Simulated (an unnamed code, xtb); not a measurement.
One start, two levels: C3H9Si (intended: SMILES [CH2][SiH](C)C), reference geometry (rough xTB geometry).

```xyz
13

C     -1.6813     0.4096     0.8377
Si    -0.3690    -0.3476    -0.2165
C      1.0383    -1.0343     0.8823
C      0.4174     0.9611    -1.3641
H     -2.6756     0.0058     0.9098
H     -1.5079     1.2752     1.4535
H     -0.9348    -1.4399    -1.0250
H      1.8415    -1.4446     0.2776
H      0.6750    -1.8230     1.5331
H      1.4597    -0.2548     1.5108
H     -0.2658     1.2504    -2.1586
H      1.3235     0.5820    -1.8265
H      0.6789     1.8600    -0.8140
```
Charge 0, spin multiplicity 2.

With GFN2-xTB (xtb) the first stationary point (minimum) lies 1.42 kJ/mol below the start; the intended bonds are there; point group Cs.

Problem. What does PBE0/def2-TZVP, unrestricted in the unnamed code give from the same start?

Solution. The same connectivity: the first stationary point (minimum) lies 5.26 kJ/mol below the start; the intended bonds are there; point group Cs.
Distances (Å): C1–Si2 1.847, C1–H5 1.087, C1–H6 1.087, Si2–C3 1.874, Si2–C4 1.874, Si2–H7 1.498, C3–H8 1.093, C3–H9 1.093, C3–H10 1.093, C4–H11 1.093, C4–H12 1.093, C4–H13 1.093; angles (°): Si2–C1–H5 122.9, Si2–C1–H6 122.9, H5–C1–H6 114.1, C1–Si2–C3 110.3, C1–Si2–C4 110.3, C1–Si2–H7 108.7, C3–Si2–C4 111.5, C3–Si2–H7 108.0, C4–Si2–H7 108.0, Si2–C3–H8 110.8, Si2–C3–H9 111.0, Si2–C3–H10 111.1, H8–C3–H9 107.8, H8–C3–H10 108.1 (the first ones only). GFN2-xTB: This xTB method has no spin polarisation; the multiplicity only sets the occupations.
PBE0: <S²> = 0.75. Bonds are judged by distance (1.2 times the sum of covalent radii, 1.32 for bridging hydrogen, 1.5 where pieces are held stiffly; atoms across a flat four-ring of two O, N, S or halogen bridges, and doubly bridged s-block atoms, are not joined).
